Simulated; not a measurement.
Program: an electronic-structure code.

Input file:

```yaml
crystal:
  periodic: [false, false, false]
  atoms:
    - { symbol: O, position_ang: [-0.383325, 1.414912, -2.189269] }
    - { symbol: Al, position_ang: [-0.092492, 0.508548, -0.762663] }
    - { symbol: C, position_ang: [0.971157, -0.064647, 0.715825] }
    - { symbol: C, position_ang: [-0.515573, -0.717142, 0.649221] }
    - { symbol: H, position_ang: [-1.236164, 1.353307, -2.650587] }
    - { symbol: H, position_ang: [1.79669, -0.796607, 0.619633] }
    - { symbol: H, position_ang: [1.148855, 0.573169, 1.603734] }
    - { symbol: H, position_ang: [-0.522152, -1.815806, 0.507969] }
    - { symbol: H, position_ang: [-1.166997, -0.455714, 1.506136] }
basis:
  gaussian: { orbitals: def2-SVP }
hamiltonian:
  xc: pbe
  dispersion: d4
md:
  timestep: 0.5
  n_steps: 25
  ensemble: nvt_langevin
  temperature: 300.0
  initial_velocities: maxwell_boltzmann
  seed: 151087
  temperature_schedule: [{ n_steps: 500, end_temperature: 100.0 }]
scf:
  lower_state_search: "off"
```

Command:

```bash
$ dft run input.yaml --threads 1 --pin off --max-ram 2048MiB --backend cpu --events-out ev --progress --plain --runs-dir out
```

Question: Does this input run?

Answer: The program refused the input.

```
Error: invalid value for `md.temperature_schedule`: takes 500 steps (the sum of its n_steps), more than the run's md.n_steps: 25 — raise that, or shorten the schedule
```

Run time: the PBE-D4/def2-SVP dynamics run behind this (9 atoms in its input) lasted 0.02 s of wall time on one thread of Arm Neoverse V2. The host was shared, so the time is rough. The program was a development build.
